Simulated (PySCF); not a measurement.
**State search for TeAt⁺**

Unrestricted PBE0; Te cc-pVDZ-PP with ECP28, At cc-pVDZ-PP with ECP60; scalar-relativistic core potentials (PySCF 2.14). Outer shells of the fragments: Te+ 4d10 5s2 5p3; At 5d10 6s2 6p5.

Followed along the bond (rough minima from three points):

```
2Ms+1    unpaired  ⟨S²⟩ at the start  R at minimum (Å)  Te (eV)
    3        π ↑↑               2.01              2.68     0.00
    1        π ↑↓               1.00              2.68     0.26
    1        none               0.31              2.68     1.02
    5  σ ↑, π ↑↑↑               6.00  none in the scan   ≤ 1.86
```

Solutions found at the starting distance of 2.845 Å, counted from the lowest of them; the search is not exhaustive and high or unbound solutions are not listed, so other states can lie among these:

```tsv
2Ms+1	unpaired	term	E (eV)	⟨S²⟩	⟨Lz²⟩	μ (D)
3	π ↑↑	³Σ⁻	0.00	2.01	0.00	-2.84
1	π ↑↓	mixed	0.27	1.00	2.01	-2.55
1	none	mixed	1.00	0.31	2.00	-1.48
5	σ ↑, π ↑↑↑	⁵Π	2.24	6.00	1.00	-1.64
3	σ ↑, π ↑	mixed	2.24	2.44	1.59	-2.13
1	σ ↓, π ↑	mixed	2.28	1.62	1.02	-2.04
3	σ ↑, π ↑↑↓	mixed	2.86	3.01	3.01	-1.44
3	σ ↓, π ↑↑↑	mixed	2.89	3.01	1.00	-1.49
3	σ ↑, π ↑	³Π	3.32	2.00	1.00	-1.55
1	σ ↓, π ↑	mixed	3.52	1.01	1.00	-1.62
5	σ ↑↑, π ↑↑	⁵Σ⁻	3.53	6.00	0.00	-2.99
1	σ ↓↓, π ↑↑	mixed	4.39	2.01	0.00	-2.80
5	σ ↑↑, π ↑↑	mixed	5.66	6.00	2.01	2.63
5	π ↑↑↑↑	⁵Σ⁺	6.52	6.00	0.00	3.16
```

A term symbol is given only where ⟨S²⟩ and ⟨Lz²⟩ are close to those of a pure state; real π, δ and φ orbitals otherwise mix terms. A positive dipole points towards At; it is taken about the centre of mass and depends on that origin.

These are scalar-relativistic numbers at best; spin–orbit coupling would shift them, the dissociation energy most. Counting both spins, an empty level lies below a filled one in some of these solutions, because spin and occupation are held.

Run time: the PySCF run behind this (2 atoms in its input) needed 21 s of wall time on one thread of Arm Neoverse V1. The host was shared, so the time is rough.
